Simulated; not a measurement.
Reactions of CH$_{8}$FNOSi$_{2}$, SMILES `CN([SiH2]O)[SiH2]F`.

Calculated with an electronic-structure code (gas phase, PBE0-D4/def2-TZVP geometries, no zero-point term in ΔE). CBS: MP2 limit from def2 TZ/QZ plus the TZ coupled-cluster correction, frozen cores. This one scheme is used for every species. DFT in def2-TZVPP. For Ge outer-core shells are correlated without core-valence functions, which leaves a few kJ/mol of doubt a bond. Scalar relativity is left out up to krypton. Each species was taken in one conformer, which may not be the lowest.

```
                                                                        reaction  r2SCAN-D4 (kJ/mol)  MP2/CBS(def2) (kJ/mol)  CCSD/CBS(def2) (kJ/mol)  CCSD(T)/CBS(def2) (kJ/mol)
         `CN([SiH2]O)[SiH2]F` + `C=C[SiH2]O` → `C=C[SiH2]O[SiH2]F` + `CN[SiH2]O`                 -52                     -50                      -55                         -51
                       `CN([SiH2]O)[SiH2]F` + `OCO` → `OCO[SiH2]F` + `CN[SiH2]O`                 -28                     -24                      -27                         -25
                     `CN([SiH2]O)[SiH2]F` + `CNC` → `CN(C)[SiH2]O` + `CN[SiH2]F`                   4                       5                        5                           6
`CN([SiH2]O)[SiH2]F` + `[NH2][GeH2][OH]` → `O[SiH2][NH][GeH2][OH]` + `CN[SiH2]F`                 -17                     -14                      -16                         -15
     `CN([SiH2]O)[SiH2]F` + `[SiH3][GeH3]` → `O[SiH2][SiH2][GeH3]` + `CN[SiH2]F`                  68                      81                       74                          74
           `CN([SiH2]O)[SiH2]F` + `S[SiH2]Cl` → `O[SiH2]S[SiH2]Cl` + `CN[SiH2]F`                 -10                      -8                       -3                          -4
               `CN([SiH2]O)[SiH2]F` + `CC(=O)O` → `CC(=O)O[SiH2]F` + `CN[SiH2]O`                 -18                     -16                      -19                         -17
                     `CN([SiH2]O)[SiH2]F` + `BNC` → `BN(C)[SiH2]F` + `CN[SiH2]O`                  28                      26                       25                          26
                           `CN([SiH2]O)[SiH2]F` + H–F → `F[SiH2]F` + `CN[SiH2]O`                 -76                     -66                      -72                         -68
```

Largest T1 diagnostic: 0.015, for `CC(=O)O`.

Wall-clock times of runs on species here (2 to 14 atoms): PBE0-D4/def2-TZVPP single point (21 runs), 0.15 to 6.5 s each on 2 to 4 threads, plus one NVIDIA H100 GPU for 3 of the runs; r2SCAN-D4/def2-TZVPP single point (21 runs), 0.5 to 10 s each on 2 to 4 threads, plus one NVIDIA H100 GPU for 3 of the runs; PBE0-D4/def2-TZVP relaxation (21 runs), 0.76 to 70 s each on 2 to 4 threads, plus one NVIDIA H100 GPU for 4 of the runs; PBE0-D4/def2-TZVP vibrational analysis (15 runs), 1.2 s to 4.9 min each on 2 to 4 threads, plus one NVIDIA H100 GPU for 2 of the runs. They ran on various AMD EPYC and Arm Neoverse processors (where recorded). Some hosts and some GPUs were shared, and the program was a development build.
